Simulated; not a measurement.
C₂H, charge +1, singlet, geometry from GFN2-xTB (a state made from the parent by changing its charge). Base run: HF/def2-TZVP run with an electronic-structure code.

The input:
Input:
```yaml
crystal:
  periodic: [false, false, false]
  atoms:
    - {symbol: C, position_ang: [-0.00000000, -0.00000000, -0.71786075]}
    - {symbol: C, position_ang: [0.00000000, 0.00000000, 0.45571621]}
    - {symbol: H, position_ang: [0.00000000, 0.00000000, 1.57286727]}
basis:
  gaussian:
    orbitals: def2-TZVP
hamiltonian:
  xc: hf
total_charge: 1
```

Each row names what was changed in the base input (with any setting that the change needs).

```json
[
 {"change": "base", "ΔE vs base (mEh)": "0.000", "outcome": "converged"},
 {"change": "lower_state_search = off", "ΔE vs base (mEh)": "37.918", "outcome": "another SCF solution"},
 {"change": "point_charge = charge:-1.0 position_ang:2.9748, 1.3769, -2.1159", "ΔE vs base (mEh)": "-138.2", "outcome": "converged"},
 {"change": "nuclear_model = gaussian", "ΔE vs base (mEh)": "0.007", "outcome": "converged"},
 {"change": "lower_state_search = light", "ΔE vs base (mEh)": "0.000", "outcome": "converged"},
 {"change": "point_charge = charge:1.0 position_ang:-3.7224, -1.0713, -1.0658", "ΔE vs base (mEh)": "119.8", "outcome": "converged"},
 {"change": "accuracy = high", "ΔE vs base (mEh)": "-0.001", "outcome": "converged"},
 {"change": "fitting.mean_field = def2-universal-JKFIT", "ΔE vs base (mEh)": "0.031", "outcome": "converged"},
 {"change": "point_charge = charge:0.5 position_ang:0.7299, -0.0172, 4.527", "ΔE vs base (mEh)": "68.830", "outcome": "converged"},
 {"change": "fitting.mean_field = cc-pVTZ-JKFIT", "ΔE vs base (mEh)": "0.075", "outcome": "converged"},
 {"change": "forces = on", "ΔE vs base (mEh)": "0.000", "outcome": "converged"}
]
```

A guess, shift, damping, solver or small numerical setting can't move a converged solution much, so rows marked as another SCF solution ended in a different state.
